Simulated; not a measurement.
## Reading a saddle point

A first-order saddle point of GaNH6O2, singlet, PBE0-D4/def2-TZVP, with one imaginary mode of 1310i cm⁻¹:

```xyz
10
angstrom
Ga 0.5027 0.3040 -0.2659
H 0.4138 -1.5964 -0.2506
O 0.4100 0.9335 -1.9305
O 1.8513 0.8890 0.7415
H -0.4195 -1.2765 0.2044
N -1.1757 -0.1790 0.6311
H -0.2193 0.4772 -2.4906
H 1.9624 0.4147 1.5665
H -2.0540 0.0293 0.1714
H -1.2717 0.0042 1.6227
```

Program: an electronic-structure code. Basis: def2-TZVPP and def2-QZVPP. Cores are frozen in the correlated methods. Filled d shells of the heavier atoms are correlated. The def2 sets are not built for correlating such inner shells, so the correlated values are less sure here. Extrapolation: Hartree–Fock as exp(−7.88 √X), correlation as X^−2.97.

Which contacts change along the imaginary mode, and what lies on either side? (A judgement: the text doesn't fix the answer.)

Computed: The step is GaH₃O₂ ([OH][GaH][OH]) + NH₃ → GaNH₄O₂ ([NH2][Ga]([OH])[OH]) + H₂, with the molecules in contact on both sides. Shortening one way: Ga1–N6, H2–H5; lengthening the same way: Ga1–H2, H5–N6.
```json
{"pair": "Ga1–N6", "one side (Å)": "2.11", "saddle (Å)": "1.96", "other side (Å)": "1.82"}
{"pair": "H2–H5", "one side (Å)": "3.14", "saddle (Å)": "1.00", "other side (Å)": "0.75"}
{"pair": "Ga1–H2", "one side (Å)": "1.56", "saddle (Å)": "1.90", "other side (Å)": "2.90"}
{"pair": "H5–N6", "one side (Å)": "1.01", "saddle (Å)": "1.40", "other side (Å)": "3.12"}
```

Which side is lower, and how far does the saddle lie above each? (To be estimated.)

By the calculation: The side with Ga1–H2, H5–N6 short is lower by 0.904 eV; the saddle lies 2.096 eV above it and 1.191 eV above the other (CCSD(T) at an estimated basis limit (MP2 extrapolated from triple and quadruple zeta, plus CCSD(T) − MP2 in triple zeta); electronic energies).

The T1 diagnostic stays at or below 0.014.

The step is the kind of exchange with an N–H group that builds nitride films in atomic layer and chemical vapour deposition.

Labels in which every atom is bracketed show which atoms are joined, not bond orders.

For scale, one of the runs: CCSD(T)/def2-TZVPP, 225 basis functions, launched by `dft run in.yaml --threads 4 --pin off --events-out ev --progress --plain --max-ram 9574MiB`. Hardware: 4 CPU threads of an AMD EPYC 9R45, shared host. Wall time 49 s; peak host memory 3.9 GiB.
